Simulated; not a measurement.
He II, configuration 1s0.75 2p0.25 (fractional occupations, a model configuration).

Calculated with a radial shooting solver on a logarithmic mesh with Libxc functionals: Dirac Kohn-Sham, PBE, spin-unpolarised, spherical densities, finite nucleus; open shells are shared between the two j in proportion to 2j + 1; Gaussian nuclear charge, rms radius 1.6755 fm.

Energy parts (hartree):
part                    energy
total                 -1.57995
kinetic                1.56973
electron-nucleus      -3.18885
Hartree                0.43012
exchange-correlation  -0.39094

Orbitals (lengths in bohr, moments of r in powers of bohr):
orbital       occ.  eigenvalue (hartree)  <r^4>  small-component weight
1s1/2         0.75              -1.58931  1.572                5.29e-05
2s1/2            0              -0.27989  353.6                9.07e-06
2p1/2    0.0833333              -0.24736  296.3                8.41e-06
2p3/2     0.166667              -0.24734  296.4                8.41e-06

The highest occupied level is 2p3/2 at -6.731 eV. The configuration is held as typed, so some empty levels lie below it. The electron density at the nucleus is 1.947 e/bohr^3. Summed over all electrons, <r^2> = 3.692 bohr^2, which gives a Langevin (diamagnetic) susceptibility term of -2.92 x 10^-6 cm^3/mol.

Cost: the calculation behind this needed 0.06 s of wall time on one thread (processor not recorded).
